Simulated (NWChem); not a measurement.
|  | SMILES | formula | geometry optimised at |
|---|---|---|---|
| A | [AlH2][GeH3] | AlGeH5 | PBE0/def2-SVP |
| B | F[TeH] | HTeF | PBE0/def2-SVP |
| C | [GeH3][PH2] | GePH5 | PBE0/def2-SVP |
| D | Cl[TeH] | HTeCl | PBE0/def2-SVP |

Question: Rank by static isotropic polarisability, lowest first, as NWChem gives it at B3LYP/def2-SVPD; def2 core potentials past Kr.

Answer: B (41.6 bohr³), D (56.7 bohr³), C (63.4 bohr³), A (68.7 bohr³)
